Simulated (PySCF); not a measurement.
From one molecule to another.

First species: CH7NO2Si.
Bonds: C1–N2, N2–Si3, Si3–O4, Si3–O5. Hydrogens: H6, H7, H8 on C1; H9 on N2; H10 on Si3; H11 on O4; H12 on O5.

Second species: C₆H₁₃F.
Bonds: C1–C2, C2–C3, C3–C4, C4–C5, C4–C6, C4–F7. Hydrogens: H8, H9, H10 on C1; H11, H12 on C2; H13, H14 on C3; H15, H16, H17 on C5; H18, H19, H20 on C6.

Levels: PBE0/def2-SVPD for dipole moment, HOMO energy, LUMO energy, HOMO–LUMO gap, static isotropic polarisability and electronic spatial extent ⟨r²⟩ about the centre of nuclear charge; TDDFT PBE0/def2-SVPD for lowest singlet excitation; TDA PBE0/def2-SVPD for lowest triplet excitation (Tamm–Dancoff); GFN2-xTB for rotational constant A and rotational constant C. Geometries: GFN2-xTB. Each structure is a single optimised conformer of the isolated species, non-relativistic unless stated; the electronic structure was computed with PySCF and density fitting.

The conformers computed, where there is a choice (atom-mapped SMILES and torsion angles):
- `[CH3:1][NH:2][SiH:3]([OH:4])[OH:5]`: C1–N2–Si3–O4 -174°, H–O4–Si3–N2 -131°, H–O5–Si3–N2 -52°
- `[CH3:1][CH2:2][CH2:3][C:4]([CH3:5])([CH3:6])[F:7]`: C1–C2–C3–C4 -172°, C2–C3–C4–C5 179°

```json
{"property": "dipole moment", "column X": "1.83 D", "column Y": "1.66 D"}
{"property": "HOMO energy", "column X": "-8.76 eV", "column Y": "-6.90 eV"}
{"property": "LUMO energy", "column X": "0.65 eV", "column Y": "0.22 eV"}
{"property": "HOMO–LUMO gap", "column X": "9.41 eV", "column Y": "7.12 eV"}
{"property": "lowest singlet excitation", "column X": "8.32 eV", "column Y": "5.90 eV"}
{"property": "lowest triplet excitation (Tamm–Dancoff)", "column X": "8.20 eV", "column Y": "5.76 eV"}
{"property": "static isotropic polarisability", "column X": "75.0 au", "column Y": "53.6 au"}
{"property": "electronic spatial extent ⟨r²⟩ about the centre of nuclear charge", "column X": "1000 bohr²", "column Y": "591 bohr²"}
{"property": "rotational constant A", "column X": "4.306 GHz", "column Y": "6.571 GHz"}
{"property": "rotational constant C", "column X": "1.409 GHz", "column Y": "2.193 GHz"}
```

Problem. Which column belongs to which species?

Solution. Column X is the second species and column Y the first. The first has 12 atoms and 50 electrons, the second 20 and 58.

Problem. How does each property change from the first species to the second?

Solution. dipole moment +0.17 D; HOMO energy -1.86 eV; LUMO energy +0.43 eV; HOMO–LUMO gap +2.29 eV; lowest singlet excitation +2.42 eV; lowest triplet excitation (Tamm–Dancoff) +2.44 eV; static isotropic polarisability +21.4 au; electronic spatial extent ⟨r²⟩ about the centre of nuclear charge +409 bohr²; rotational constant A -2.265 GHz; rotational constant C -0.784 GHz.

On the first: S1 lies 1.22 eV below the HOMO–LUMO gap; its leading configuration is HOMO→LUMO, weight 0.92. In wavenumbers S1 is 47600 cm⁻¹ (1 eV = 8065.54 cm⁻¹).

On the second: The dipole equals about 6.1 × 10⁻³⁰ C·m (1 D = 3.33564 × 10⁻³⁰ C·m).

Time and hardware: of two timed runs behind this (TDDFT PBE0/def2-SVPD; inputs of 12 to 20 atoms), the shorter took 30 s of wall time and the longer 44 s, on one thread of Arm Neoverse N1 or Arm Neoverse V1. The hosts were shared with other jobs.
